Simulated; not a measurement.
H6GeSi, charge +1, doublet, geometry from GFN2-xTB (a state made from the parent by changing its charge; the spin is typed, not shown lowest); B3LYP/3-21G run with an electronic-structure code.

This input is right and runs as meant.

The input:
Input:
```yaml
crystal:
  periodic: [false, false, false]
  atoms:
    - {symbol: Si, position_ang: [-1.75847881, 0.18877367, 0.04121700]}
    - {symbol: Ge, position_ang: [0.83984733, -0.09015807, -0.01968519]}
    - {symbol: H, position_ang: [-2.07760148, -0.76786809, 1.10464093]}
    - {symbol: H, position_ang: [-1.83905130, 1.61449823, 0.37089979]}
    - {symbol: H, position_ang: [-2.07420277, -0.20350849, -1.33512099]}
    - {symbol: H, position_ang: [1.08696965, -1.51821680, -0.42207669]}
    - {symbol: H, position_ang: [1.33210882, 0.90007122, -1.03922658]}
    - {symbol: H, position_ang: [1.31536597, 0.21725091, 1.37377159]}
basis:
  gaussian:
    orbitals: 3-21G.json
hamiltonian:
  xc: b3lyp
total_charge: 1
magnetization: {spin_polarized: true, initial_magnetization: 1}
```
The basis file holds 3-21G in the JSON format of the Basis Set Exchange.

It converges to -2358.19287 Eh.

Edit:
```diff
   xc: b3lyp
-total_charge: 1
+total_charge: 2
 magnetization: {spin_polarized: true, initial_magnetization: 1}
```

What happens when this is run?

The charge was typed as 2. The program stops before any SCF cycle: `Error: a molecule whose nuclei and cores have a total charge of 52 cannot have a net charge of 2 together with 1 unpaired electrons`.

Edit:
```diff
   atoms:
-    - {symbol: Si, position_ang: [-1.75847881, 0.18877367, 0.04121700]}
+    - {symbol: Si, position: [-1.75847881, 0.18877367, 0.04121700]}
```

What does the program do after this edit?

position was typed without its unit. The program stops before any SCF cycle: `Error: invalid value for 'crystal.atoms': an atom of a molecule in open space has symbol and position_ang alone`.

Edit:
```diff
 magnetization: {spin_polarized: true, initial_magnetization: 1}
+accuracy: tight
```

Predict the outcome of the edited job.

accuracy has a value that isn't offered. The program stops before any SCF cycle: `Error: YAML parse error: error: line 19 column 1: unknown variant 'tight', expected one of low, medium, high`.

Edit:
Input:
```diff
 hamiltonian:
-  xc: b3lyp
+  xc: b3ylp
 total_charge: 1
```

What happens when this is run?

The functional is misspelt as b3ylp. The program stops before any SCF cycle: `Error: YAML parse error: error: line 16 column 7: hamiltonian.xc: unknown variant 'b3ylp', expected one of 'lda', 'lda-pw', 'pw92', 'pbe', 'pbesol', 'rpbe', 'revpbe', 'blyp', 'pbe0', 'revpbe0', 'b3lyp', 'b3lyp5', 'hse06', 'wpbeh', 'hiss', 'lc_wpbe', 'cam_b3lyp`.
